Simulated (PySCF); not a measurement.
Isomers of C3H5ClO2S. Computed, not measured: TDDFT B3LYP/def2-SVPD, vertical, gas phase, core orbitals frozen in the response (PySCF 2.14.0, density-fitted response routines). Geometries: GFN2-xTB; one conformer of each isolated species. Triplets are in the Tamm–Dancoff approximation. 'Strongest' means the level of largest summed f among the lowest 8 singlets; it needn't be the same kind of state in each.

Problem. Rank by computed HOMO energy, highest first.
A. `C=CCS(=O)(=O)Cl`
B. `O=S(=O)(Cl)C1CC1`
C. `C=C(C)S(=O)(=O)Cl`
D. `C/C=C/S(=O)(=O)Cl`

Solution. A (-8.14 eV), D (-8.55 eV), C (-8.68 eV), B (-8.82 eV).

```json
{"SMILES": "C=CCS(=O)(=O)Cl", "HOMO (eV)": "-8.14", "strongest (eV)": "6.99", "f (S1)": "0.036", "LUMO (eV)": "-1.98", "f (strongest)": "0.12", "S1 (eV)": "5.33", "S1 mainly": "H→L (94%)"}
{"SMILES": "C/C=C/S(=O)(=O)Cl", "HOMO (eV)": "-8.55", "strongest (eV)": "6.96", "f (S1)": "0.005", "LUMO (eV)": "-2.19", "f (strongest)": "0.29", "S1 (eV)": "5.45", "S1 mainly": "H-1→L (85%)"}
{"SMILES": "C=C(C)S(=O)(=O)Cl", "HOMO (eV)": "-8.68", "strongest (eV)": "7.00", "f (S1)": "0.005", "LUMO (eV)": "-2.23", "f (strongest)": "0.10", "S1 (eV)": "5.48", "S1 mainly": "H-1→L (90%)"}
{"SMILES": "O=S(=O)(Cl)C1CC1", "HOMO (eV)": "-8.82", "strongest (eV)": "7.80", "f (S1)": "0.005", "LUMO (eV)": "-1.76", "f (strongest)": "0.08", "S1 (eV)": "5.80", "S1 mainly": "H→L (95%)"}
```

H and L stand for HOMO and LUMO.

Run times: 4 timed runs behind this (TDDFT B3LYP/def2-SVPD; inputs of 12 atoms) took 28 to 71 s of wall time each, on one thread of Arm Neoverse V1 or Intel Xeon Platinum 8375C (where recorded). Some hosts were shared with other jobs.
